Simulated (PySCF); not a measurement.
**Telling isomers of C$_{5}$H$_{8}$F$_{2}$OSi apart by NMR**

Computed data (PySCF 2.14): GFN2-xTB geometry, shieldings: GIAO PBE0/pcSseg-1. One computed conformer, rapidly exchanging positions averaged, gas phase, relativity neglected.

Shifts are taken against calculated references (same method and geometry level): ¹H and ¹³C against TMS. Splittings of carbon signals by F and P are missing where no couplings were computed. Where no couplings were computed, multiplicities follow the n + 1 count of equivalent neighbours, and m marks all less simple cases (inequivalent or close neighbours, rings, F or P nearby). Shifts are as computed. Against solution values, carbons near 30 ppm lie about +3 ppm off and those near 130 ppm about +5 ppm. Of 1211 compounds with measured shifts, 218 miss one by over three times the rms of a fit or turn the order of signals round; such compounds aren't used in these exercises.

(1) Tabulate the signals of `C[Si@@H]1C=CO[C@H]1C(F)F`, `C=C([SiH3])/C=C/OC(F)F` and their relative energies.

(2) What is the quickest way to tell C[Si@@H]1C=CO[C@H]1C(F)F from C=C([SiH3])/C=C/OC(F)F?

## Answers

(1) 
```tsv
SMILES	carbon types	δC	δH	E rel. (kcal/mol)
C[Si@@H]1C=CO[C@H]1C(F)F	4×CH 1×CH3	171.1, 122.4, 94.9, 76.8, -1.4	7.14 (d, 1H), 6.48 (m, 1H), 5.33 (m, 1H), 4.82 (m, 1H), 3.94 (m, 1H), 0.37 (d, 3H)	0.0
C=C([SiH3])/C=C/OC(F)F	1×C 3×CH 1×CH2	151.3, 143.1, 139.9, 123.7, 122.0	6.68 (m, 1H), 6.68 (m, 1H), 6.16 (br s, 1H), 6.11 (d, 1H), 5.84 (br s, 1H), 4.24 (s, 3H)	27.6
```

Energies are electronic energies at PBE0/pcSseg-1 on these geometries, without zero-point or thermal terms, each for the one conformer computed, which needn't be the lowest.

(2) Both give the same number of carbon signals, but DEPT or the intensities differ. The first has a methyl carbon bonded to Si (CH3) at -1.4 ppm, the second a fully substituted alkene carbon (C) at 143.1 ppm. Their most deshielded carbons lie at 171.1 and 151.3 ppm. In the proton spectra the most deshielded non-exchanging signals are 7.14 (d, 1H) and 6.68 (m, 1H).

Run times: of two timed runs behind this (PBE0/pcSseg-1 NMR shielding; inputs of 17 atoms), the shorter took 56 s of wall time and the longer 1.7 min, on one thread of AMD EPYC or Arm Neoverse N1. The hosts were shared with other jobs, which can slow a run.
